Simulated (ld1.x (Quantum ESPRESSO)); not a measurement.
PBEsol RRKJ dataset for Pa, scalar-relativistic all-electron reference.

The input file (ld1.x (Quantum ESPRESSO) 7.5):

```
&input
   title='Pa', zed=91., rel=1, dft='PBESOL', iswitch=3,
   config='[Rn] 5f2 6d1 7s1.5 7p0.5',
   nld=4, rlderiv=3.85, eminld=-2.0, emaxld=5.0, deld=0.02
 /
 &inputp
   pseudotype=2, tm=.false., rho0=0.02, lloc=1,
   nlcc=.false.,
   file_pseudopw='Pa.UPF', file_wfcaegen='ae.wfc', file_wfcncgen='nc.wfc', file_beta='beta', file_chi='chi'
 /
4
7S  1  0   1.50   0.00  2.65  2.65  0.0
6D  3  2   1.00   0.00  3.50  3.50  0.0
5F  4  3   2.00   0.00  1.30  1.30  0.0
7P  2  1   0.50   0.00  3.55  3.55  0.0
 &test
   configts(1)='5f2 6d1 7s1.5 7p0.5'
 /
```

Command:

```bash
ld1.x < Pa.in > Pa.out
```

Resulting log (shortened: banner, matrices, multipoles, cross overlaps and the repeated all-electron block are left out):

```
[... start of the log left out ...]
     s(2S/2S) =  1.000000  <r> =   0.0582  <r2> =    0.0040  r(max) =   0.0492
     s(2P/2P) =  1.000000  <r> =   0.0541  <r2> =    0.0036  r(max) =   0.0419
     s(3S/3S) =  1.000000  <r> =   0.1502  <r2> =    0.0259  r(max) =   0.1390
     s(3P/3P) =  1.000000  <r> =   0.1543  <r2> =    0.0276  r(max) =   0.1407
     s(4S/4S) =  1.000000  <r> =   0.3259  <r2> =    0.1198  r(max) =   0.3093
     s(4P/4P) =  1.000000  <r> =   0.3507  <r2> =    0.1396  r(max) =   0.3293
     s(3D/3D) =  1.000000  <r> =   0.1403  <r2> =    0.0230  r(max) =   0.1152
     s(5S/5S) =  1.000000  <r> =   0.6817  <r2> =    0.5193  r(max) =   0.6467
     s(5P/5P) =  1.000000  <r> =   0.7680  <r2> =    0.6618  r(max) =   0.7147
     s(4D/4D) =  1.000000  <r> =   0.3643  <r2> =    0.1527  r(max) =   0.3334
     s(6S/6S) =  1.000000  <r> =   1.5081  <r2> =    2.5401  r(max) =   1.3863
     s(5D/5D) =  1.000000  <r> =   0.9069  <r2> =    0.9342  r(max) =   0.8201
     s(4F/4F) =  1.000000  <r> =   0.3623  <r2> =    0.1539  r(max) =   0.2906
     s(6P/6P) =  1.000000  <r> =   1.8615  <r2> =    3.9008  r(max) =   1.6514
     s(5F/5F) =  1.000000  <r> =   1.6023  <r2> =    3.2965  r(max) =   1.1070
     s(6D/6D) =  1.000000  <r> =   3.2574  <r2> =   12.6451  r(max) =   2.4636
     s(7S/7S) =  1.000000  <r> =   4.0783  <r2> =   18.7666  r(max) =   3.5400
     s(7P/7P) =  1.000000  <r> =   5.9512  <r2> =   40.5308  r(max) =   4.9612

     ------------------------ End of All-electron run ------------------------

     --------------------- Generating NC pseudopotential ---------------------

      Generating local pot.: lloc=1, matching radius rcloc =   3.5500
     Message from routine compute phi:
     negative determinant

      ld=   0.734111 f2ae -0.509351 faenor  0.114616
           0        1292        1291   100.90106612750247

 %%%%%%%%%%%%%%%%%%%%%%%%%%%%%%%%%%%%%%%%%%%%%%%%%%%%%%%%%%%%%%%%%%%%%%%%%%%%%%
     Error in routine compute_chi (1):
     n is too large
 %%%%%%%%%%%%%%%%%%%%%%%%%%%%%%%%%%%%%%%%%%%%%%%%%%%%%%%%%%%%%%%%%%%%%%%%%%%%%%

     stopping ...
```

The run stopped because the Bessel-function wave could not be built (negative determinant in compute_phi), and the routine for χ then failed on it.

The run took about 0.19 s on one core of a shared server CPU.
